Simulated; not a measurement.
A CCSD(T) single point on `NC(F)[SiH3]`.

```yaml
crystal:
  periodic: [false, false, false]
  atoms:
    - {symbol: N, position_ang: [-0.709346, 1.106177, -0.683676]}
    - {symbol: C, position_ang: [0.455500, 0.478494, -0.215259]}
    - {symbol: F, position_ang: [1.309789, 0.039188, -1.266284]}
    - {symbol: Si, position_ang: [0.043507, -1.040192, 0.858660]}
    - {symbol: H, position_ang: [-1.314635, 0.492150, -1.210329]}
    - {symbol: H, position_ang: [-0.533610, 1.953528, -1.206653]}
    - {symbol: H, position_ang: [1.050903, 1.206171, 0.345371]}
    - {symbol: H, position_ang: [-0.942284, -1.872066, 0.117618]}
    - {symbol: H, position_ang: [-0.551143, -0.588755, 2.142393]}
    - {symbol: H, position_ang: [1.274218, -1.825893, 1.121060]}
basis:
  gaussian: {orbitals: def2-SVP}
correlation: {method: ccsd_t}
```

```sh
$ dft run in.yaml --threads 4 --pin off --events-out ev --progress --plain
```

Log, shortened:

```
Functional definition: HF
893 factors; integrals over basis functions are off by at most 1.1e-3 eV
mean field evaluation 1: about -13165.7073 eV, gradient 3.1e1 eV
mean field evaluation 2: about -13165.7814 eV, gradient 3.1e1 eV
mean field evaluation 4: about -13168.1785 eV, gradient 3.2e0 eV
mean field evaluation 8: about -13168.2179 eV, gradient 2.2e-1 eV
mean field -13168.21814829 eV, -483.9230912108 hartree, gradient 2.1e-6 eV, S^2 0.000000; 0 other end points of the search recorded, 0 dependent functions left out
8 core orbitals not correlated: weight in the atoms' cores, before any rotation towards them, 1.000 or more for the frozen orbitals, at most 0.000 for the correlated occupied ones
reference -13168.21814829 eV, -483.9230912108 hartree; 13, 13 occupied and 69, 69 virtual orbitals, 893 factors
second order -16.24560700 eV of doubles, -0.00000000 eV of singles
cycle   1  -16.95560351 eV  change   -7.1e-1 eV  update   9.0e-2
cycle   2  -17.39976482 eV  change   -4.4e-1 eV  update   2.7e-2
cycle   3  -17.50125812 eV  change   -1.0e-1 eV  update   1.3e-2
cycle   4  -17.49785452 eV  change    3.4e-3 eV  update   3.1e-3
cycle   5  -17.49678164 eV  change    1.1e-3 eV  update   1.3e-3
cycle   6  -17.49682781 eV  change   -4.6e-5 eV  update   4.1e-4
cycle   7  -17.49662255 eV  change    2.1e-4 eV  update   1.4e-4
cycle   8  -17.49656339 eV  change    5.9e-5 eV  update   4.8e-5
cycle   9  -17.49657825 eV  change   -1.5e-5 eV  update   1.7e-5
perturbative correction -0.41285026 eV, -0.0151719674 hartree
Total energy: -13186.12757680 eV, -484.5812505692 hartree
```

Run time 3.8 s (4 threads of a server CPU on a shared host); peak host memory 0.32 GiB.

MP2 recovers 90.7 % of the CCSD(T) correlation energy and the triples give 2.3 %; T1 = 0.0113.
